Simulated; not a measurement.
Reactions of CH$_{9}$AlSi$_{2}$, SMILES `[AlH2][CH2][SiH2][SiH3]`.

Computed with an electronic-structure code on PBE0-D4/def2-TZVP structures; ΔE is electronic, products minus reactants. CBS: MP2 limit from def2 TZ/QZ plus the TZ coupled-cluster correction, frozen cores. This one scheme is used for every species. Functionals use def2-TZVPP. Triplets are unrestricted, without spin–orbit coupling. For Ge outer-core shells are correlated without core-valence functions, which leaves a few kJ/mol of doubt a bond. Scalar relativity is left out up to krypton. One conformer a species, not always the lowest.

| reaction | PBE-D4 (kJ/mol) |
| --- | --- |
| `[AlH2][CH2][SiH2][SiH3]` + HCl → `[SiH3][SiH2]CCl` + `[AlH3]` | 100 |
| `[AlH2][CH2][SiH2][SiH3]` → `[AlH2][SiH2]C[SiH3]` | 5 |
| `[AlH2][CH2][SiH2][SiH3]` + `N1[SiH2]P1` → `[SiH3]N1[SiH2]P1` + `[AlH2][CH2][SiH3]` | -39 |
| `[AlH2][CH2][SiH2][SiH3]` + GeH₄ → `[AlH2][CH2][SiH2][GeH3]` + SiH₄ | -15 |
| `[AlH2][CH2][SiH2][SiH3]` + `OB(Cl)CCl` → `[AlH2][CH2][SiH2]CCl` + `OB([SiH3])Cl` | 50 |
| `[AlH2][CH2][SiH2][SiH3]` → `[AlH2][SiH2][SiH3]` + `[CH2]` (triplet) | 479 |
| `[AlH2][CH2][SiH2][SiH3]` + `CO[SiH2][AlH2]` → `[AlH2][O][SiH2][AlH2]` + `CC[SiH2][SiH3]` | -168 |

Q: Give the CCSD(T)/CBS values in the same order. (An estimate is asked.)

A: The calculation gave: 97, 5, -68, -21, 37, 478, -189 kJ/mol.

Largest T1 diagnostic: 0.015, for `N1[SiH2]P1`.

Wall times of runs on species here (2 to 14 atoms): PBE-D4/def2-TZVPP single point (19 runs), 0.25 to 9.6 s each; PBE0-D4/def2-TZVP vibrational analysis (17 runs), 1.5 s to 8.9 min each. They ran on 2 to 4 threads of various AMD EPYC, Arm Neoverse and Intel Xeon processors (where recorded). Some hosts were shared with other jobs. The program was a development build.
